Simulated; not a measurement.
Results of a calculation; reference values are marked as such.
All-electron atom: Tb3+ in [Xe] 4f8 (the NIST ground configuration).

Level of theory: scalar-relativistic Kohn-Sham, BLYP, spin-unpolarised, spherical densities, finite nucleus; Fermi nuclear charge, rms radius 5.06 fm (a radial shooting solver on a logarithmic mesh with Libxc functionals).

Energy parts (hartree):
part                       energy
total                 -11707.2709
kinetic                12599.1982
electron-nucleus      -28536.1184
Hartree                 4485.3242
exchange-correlation    -255.6749

Orbitals (lengths in bohr, moments of r in powers of bohr; <r^-3> diverges for s and p1/2):
| orbital | occ. | eigenvalue (hartree) | <r^2> | <r^-3> | <r> | <r^4> |
|---|---|---|---|---|---|---|
| 1s | 2 | -1906.911 | 0.0006316 | - | 0.02151 | 1.063e-06 |
| 2s | 2 | -317.1094 | 0.009889 | - | 0.09150 | 0.0001681 |
| 2p | 6 | -281.9510 | 0.007986 | 12100 | 0.08088 | 0.0001261 |
| 3s | 2 | -71.26865 | 0.06549 | - | 0.2394 | 0.006468 |
| 3p | 6 | -60.42442 | 0.06570 | 2557 | 0.2381 | 0.006790 |
| 3d | 10 | -46.28227 | 0.05508 | 343.6 | 0.2165 | 0.005394 |
| 4s | 2 | -15.06194 | 0.3302 | - | 0.5409 | 0.1585 |
| 4p | 6 | -11.48649 | 0.3731 | 573.1 | 0.5727 | 0.2082 |
| 4d | 10 | -6.57657 | 0.4482 | 64.53 | 0.6216 | 0.3271 |
| 4f | 8 | -1.25115 | 0.8895 | 8.894 | 0.8284 | 2.083 |
| 5s | 2 | -2.80386 | 1.893 | - | 1.298 | 5.269 |
| 5p | 6 | -1.93149 | 2.564 | 80.16 | 1.506 | 10.000 |

The highest occupied level is 4f at -34.046 eV. For comparison, the ionisation energy in NIST's Atomic Spectra Database is 39.33 eV (semi-empirical). In exact Kohn-Sham theory the highest level is minus the ionisation energy, but local and semilocal functionals leave it too shallow, through self-interaction and a potential that decays too fast; potentials with the right tail come closer. Summed over all electrons, <r^2> = 34.81 bohr^2, which gives a Langevin (diamagnetic) susceptibility term of -27.6 x 10^-6 cm^3/mol. The density falls to 0.001 e/bohr^3 at r = 3.23 bohr.

Beside tabulated values, note that spin-unpolarised runs miss the spin-polarisation part of the exchange energy of open shells.

Cost: the run behind this took 0.17 s on one thread (processor not recorded).
